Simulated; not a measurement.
`[CH3][Al]1[CH2][SnH2]1` + H₂ → `[CH2]1[AlH][SnH2]1` + CH₄ at 400 K and 1 bar (hydrogenolysis of the Al–C bond).

Calculated with an electronic-structure code (gas phase, PBE0-D4/def2-TZVP geometries, no zero-point term in ΔE). CCSD(T)/CBS adds triple-zeta CCSD(T) − MP2 to the extrapolated MP2 energy (def2 sets, frozen cores). This one scheme is used for every species. Elements past krypton have def2 core potentials. For Sn outer-core shells are correlated without core-valence functions, which leaves a few kJ/mol of doubt a bond.

| species | CCSD(T)/CBS energy (Eh) | H − E (kJ/mol) | S (J/(mol·K)) |
| --- | --- | --- | --- |
| `[CH3][Al]1[CH2][SnH2]1` | -536.31618 | 229.2 | 429.1 |
| H₂ | -1.17544 | 38.0 | 139.0 |
| `[CH2]1[AlH][SnH2]1` | -497.03596 | 144.2 | 364.8 |
| CH₄ | -40.46206 | 131.3 | 197.2 |

H − E and S are ideal-gas, rigid-rotor, harmonic terms from PBE0-D4/def2-TZVP. For small species the MP2-based limit differs from directly extrapolated CCSD(T) by up to some mEh (0.8 for H₂); such offsets cancel only in part. 1 Eh = 2625.50 kJ/mol, R = 8.31446 J/(mol·K).

Q: By hand: ΔE, ΔH, ΔS and ΔG.

A: ΔE = (-497.03596) + (-40.46206) − (-536.31618) − (-1.17544) = -0.00640 Eh = -16.8 kJ/mol. Δ(H − E) = 144.2 + 131.3 − 229.2 − 38.0 = 8.3, so ΔH = -8.5 kJ/mol. ΔS = 364.8 + 197.2 − 429.1 − 139.0 = -6.1 J/(mol·K). ΔG = -8.5 − 400 × (-6.1)/1000 = -6.1 kJ/mol.

Q: By hand: the equilibrium constant, and the temperature at which ΔG would vanish if ΔH and ΔS stayed fixed.

A: log₁₀ K = −ΔG/(RT ln 10) = 0.8. ΔG = 0 at ΔH/ΔS = 1393 K, though so small a ΔH makes that figure unsure.

The number of gas molecules stays the same, so ΔS is small and ΔH decides. A doubt of 5 kJ/mol in ΔE shifts log₁₀ K by 0.7 here. Modes under 60 cm⁻¹, often nearly free rotors, make the harmonic entropy too high. These are equilibria of isolated gas molecules and say nothing of rates. Largest T1 diagnostic: 0.014 (customary marks: 0.02 for closed shells, 0.045 for open ones).

Wall-clock times of runs on species here (2 to 11 atoms): PBE0-D4/def2-TZVP relaxation (4 runs), 0.15 to 89 s each; PBE0-D4/def2-TZVP vibrational analysis (4 runs), 0.15 s to 3.5 min each. They ran on 2 to 4 threads of Intel Xeon 6975P-C or Intel Xeon Platinum 8259CL (where recorded). Some hosts were shared with other jobs. The program was a development build.
